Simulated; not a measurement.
Reaction (SMILES): [K][F] -> [F][K] as doublet, charge -1 (an electron is taken up)

Wanted: adiabatic electron affinity (0 K, with zero-point energies), in eV. Positive where the reaction releases energy. Set-up: open shells spin-unrestricted; six Cartesian d functions in 6-31G* and its kin unless marked 5d; spin-orbit terms left out; non-relativistic. First-principles rows: single points at B3LYP-D3(BJ) geometries, with unscaled harmonic terms from B3LYP/6-31G* (LANL2DZ past Ar) at its own minima. The spin state of an ion or metal species was assumed, not searched.

```tsv
species	coefficient	E at B3LYP/6-31G*, Eh	E at wB97M-V/def2-TZVPD, Eh	zero-point energy, kcal/mol
[F][K]	+1	-699.78460	-699.81157	0.58
[F][K] as doublet, charge -1	-1	-699.79450	-699.81627	0.44
```

 1 Eh = 27.2114 eV and 1 eV = 23.0605 kcal/mol.

Problem. Work the quantity out at each level.

Solution. 
- B3LYP/6-31G*: the sum of coefficient times E is 0.00990 Eh, or 0.269 eV; the thermal terms add 0.006. Result: 0.28 eV.
- wB97M-V/def2-TZVPD: the sum of coefficient times E is 0.00470 Eh, or 0.128 eV; the thermal terms add 0.006. Result: 0.13 eV.

The extra electron is weakly bound and sits in a diffuse orbital, mostly at the potassium end. 6-31G* has no diffuse functions, so its value isn't a reliable affinity, and neither value is shown to be converged with the basis.
